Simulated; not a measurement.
The structure below was handed to an optimiser as a first guess. H8Si4, drawn as [SiH][SiH2][SiH2][SiH3].

```xyz
12

Si    -1.6167    -0.1325     0.5625
Si     0.1820    -0.9893    -0.4433
Si     1.9873     0.1604     0.1905
Si    -1.8299     2.0125    -0.0206
H     -1.4551    -0.2323     2.0205
H     -2.8130    -0.8778     0.1438
H      0.3359    -2.4000    -0.0589
H      0.0218    -0.8858    -1.9011
H      3.1787    -0.3941    -0.4690
H      2.1374     0.0622     1.6498
H      1.8209     1.5706    -0.1910
H     -1.9493     2.1061    -1.4830
```
Charge 0, spin multiplicity 1.

Problem. Describe the outcome of relaxing it with PBE-D3(BJ)/def2-TZVP, restricted.

Solution. After 47 energy evaluations the energy has fallen by 56.4 kcal/mol and it rearranges, SMILES [SiH2]1[SiH2][SiH2][SiH2]1. Against the intended bonding: No longer counted as bonds: Si3–H11 (1.47 → 3.37 Å). Newly counted as bonds: Si3–Si4 (4.25 → 2.36 Å), Si4–H11 (3.68 → 1.50 Å). The end point (D2d): minimum.

Final geometry:
```xyz
12

Si    -1.5477    -0.1695     0.5255
Si     0.0707    -1.5765    -0.4580
Si     1.6388     0.1143     0.0400
Si    -0.1617     1.6318    -0.1073
H     -1.5018    -0.3292     2.0156
H     -2.9728    -0.2228     0.0696
H      0.2727    -2.9690     0.0536
H     -0.1510    -1.6245    -1.9402
H      2.8525     0.2960    -0.8177
H      2.0633    -0.0115     1.4725
H     -0.1521     2.8961     0.6945
H     -0.4110     1.9649    -1.5478
```

On the way the run lingered on a plateau 29.2 kcal/mol above its end. Bonds are judged by distance (1.2 times the sum of covalent radii, 1.32 for bridging hydrogen, 1.5 where pieces are held stiffly; atoms across a flat four-ring of two O, N, S or halogen bridges, and doubly bridged s-block atoms, are not joined).
